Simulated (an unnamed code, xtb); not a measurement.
# Relative energy of two isomers of C5H6BBr

We compare a, `C=C(C)C#CBBr`, a singlet, with b, `C=C1C=C(BBr)C1`, a singlet. Both are isolated molecules in the gas phase, relaxed with B3LYP/def2-SVP; each stands in its lowest conformer found.

Runs give these differences E(b) − E(a): GFN2-xTB −2.4 kcal/mol; HF/STO-3G −0.8 kcal/mol (at GFN2-xTB geometries); r2SCAN-D4/def2-SVP −0.8 kcal/mol (at GFN2-xTB geometries).

Q: Estimate E(b) − E(a) at the level CCSD(T)/def2-SVP + ΔMP2/def2-TZVPP.

A: Calculated at CCSD(T)/def2-SVP + ΔMP2/def2-TZVPP: E(b) − E(a) = +2.6 kcal/mol, so structure a lies lower.

How the difference moves with the method:

```json
{"level": "GFN2-xTB", "geometry": "GFN2-xTB", "E(b) − E(a) (kcal/mol)": "−2.4", "departure from the last row (kcal/mol)": "−5.1", "job, with rough time for the two": "optimisation"}
{"level": "HF/STO-3G", "geometry": "GFN2-xTB", "E(b) − E(a) (kcal/mol)": "−0.8", "departure from the last row (kcal/mol)": "−3.5", "job, with rough time for the two": "single point, 0.4 s"}
{"level": "r2SCAN-D4/def2-SVP", "geometry": "GFN2-xTB", "E(b) − E(a) (kcal/mol)": "−0.8", "departure from the last row (kcal/mol)": "−3.4", "job, with rough time for the two": "single point, 4.1 s"}
{"level": "B3LYP/def2-SVP", "geometry": "B3LYP/def2-SVP", "E(b) − E(a) (kcal/mol)": "+2.5", "departure from the last row (kcal/mol)": "−0.1", "job, with rough time for the two": "optimisation, 39 s"}
{"level": "HF/def2-SVP", "geometry": "B3LYP/def2-SVP", "E(b) − E(a) (kcal/mol)": "+4.7", "departure from the last row (kcal/mol)": "+2.1", "job, with rough time for the two": "part of the CCSD(T) run"}
{"level": "MP2/def2-SVP", "geometry": "B3LYP/def2-SVP", "E(b) − E(a) (kcal/mol)": "+4.0", "departure from the last row (kcal/mol)": "+1.4", "job, with rough time for the two": "part of the CCSD(T) run"}
{"level": "CCSD(T)/def2-SVP", "geometry": "B3LYP/def2-SVP", "E(b) − E(a) (kcal/mol)": "+2.8", "departure from the last row (kcal/mol)": "+0.1", "job, with rough time for the two": "single point"}
{"level": "CCSD(T)/def2-SVP + ΔMP2/def2-TZVPP", "geometry": "B3LYP/def2-SVP", "E(b) − E(a) (kcal/mol)": "+2.6", "departure from the last row (kcal/mol)": "", "job, with rough time for the two": "single point, 95 s"}
```

As drawn, b has 1 C=C, 1 C–C in place of 1 C≡C. Structure a has no ring, b a 4-membered ring.

GFN2-xTB, HF/STO-3G, r2SCAN-D4/def2-SVP put the two in the other order. The largest departure from CCSD(T)/def2-SVP + ΔMP2/def2-TZVPP is that of GFN2-xTB, 5.1 kcal/mol. The last row adds to CCSD(T) the change of the MP2 difference between the two basis sets, here −0.1 kcal/mol.

With thermal terms from frequencies at re-optimised GFN2-xTB minima (ideal gas, soft modes damped towards free rotors, one conformer each, 298.15 K, 1 atm): on the last row, ΔE + ΔZPE = +3.5, ΔH = +2.7, ΔG = +4.8 kcal/mol.

The correlated steps freeze 15 core orbitals; the filled d shell of Br is correlated, in a basis made for valence electrons. Programs: unnamed code, xtb 6.7.1; the last row on 4 threads of Arm Neoverse V2 on a shared host.
